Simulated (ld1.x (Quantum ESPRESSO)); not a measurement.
## Logarithmic derivatives: hydrogen (H), ultrasoft

* Element: H (Z = 1)
* Generator: ld1.x (Quantum ESPRESSO) 7.5
* Type: ultrasoft
* Functional: BLYP
* Relativity: scalar-relativistic
* Frozen core: none
* Valence charge: 1
* Reference configuration: 1s1
* Partial waves: 1s (bound): rcut 1.05, rcutus 1.40 bohr; 1s channel at 0.9 Ry: rcut 1.05, rcutus 1.40 bohr; 2p channel at 0.4 Ry: rcut 0.90, rcutus 1.15 bohr; 2p channel at 2.2 Ry: rcut 0.90, rcutus 1.15 bohr
* Local potential: all-electron potential smoothed inside 0.95 bohr (lloc = -1)
* Core correction: none
* Augmentation charge: built from norm-conserving waves at rcut, not smoothed further

The phase is arctan(r·u′/u) with u = r·R(r), unwrapped; energies in Ry, scanned from -2 to 5 Ry. A pole is an energy at which the radial function vanishes at the test radius. The pseudo phase is shifted by a multiple of π to meet the all-electron one at the reference energy, and phase errors are pseudo minus all-electron; the curves can meet again beyond the range given. Levels narrower than the energy grid can be missing from the lists of poles.

For each channel, where are the poles, and over which energies does the pseudopotential scatter like the atom?

```json
{"channel": "s", "radius (bohr)": "1.56", "reference energy (Ry)": "-0.48", "poles, all-electron": "1.24", "poles, pseudo": "1.24", "unbroken range about the reference energy with phases within 0.05 rad": "below 4.8", "phase error 1 Ry above the reference energy (rad)": "+0.000"}
{"channel": "p", "radius (bohr)": "1.56", "reference energy (Ry)": "0.40", "poles, all-electron": "none", "poles, pseudo": "none", "unbroken range about the reference energy with phases within 0.05 rad": "the whole range", "phase error 1 Ry above the reference energy (rad)": "+0.000"}
```

Phases in the s channel:

| E (Ry) | all-electron | pseudo |
| --- | --- | --- |
| -2.00 | 0.968 | 0.968 |
| -1.76 | 0.895 | 0.895 |
| -1.52 | 0.794 | 0.795 |
| -1.28 | 0.650 | 0.650 |
| -1.04 | 0.434 | 0.434 |
| -0.80 | 0.115 | 0.115 |
| -0.56 | -0.295 | -0.295 |
| -0.32 | -0.691 | -0.691 |
| -0.08 | -0.986 | -0.986 |
| 0.16 | -1.185 | -1.184 |
| 0.40 | -1.320 | -1.320 |
| 0.64 | -1.416 | -1.416 |
| 0.88 | -1.489 | -1.489 |
| 1.12 | -1.546 | -1.546 |
| 1.36 | -1.594 | -1.594 |
| 1.60 | -1.635 | -1.635 |
| 1.84 | -1.671 | -1.671 |
| 2.08 | -1.704 | -1.704 |
| 2.32 | -1.736 | -1.736 |
| 2.56 | -1.768 | -1.766 |
| 2.80 | -1.799 | -1.797 |
| 3.04 | -1.832 | -1.829 |
| 3.28 | -1.866 | -1.862 |
| 3.52 | -1.904 | -1.898 |
| 3.76 | -1.946 | -1.937 |
| 4.00 | -1.994 | -1.980 |
| 4.24 | -2.050 | -2.030 |
| 4.48 | -2.117 | -2.089 |
| 4.72 | -2.199 | -2.158 |
| 4.96 | -2.302 | -2.242 |

The run behind this took 0.36 s (wall time) on one thread (processor not recorded).
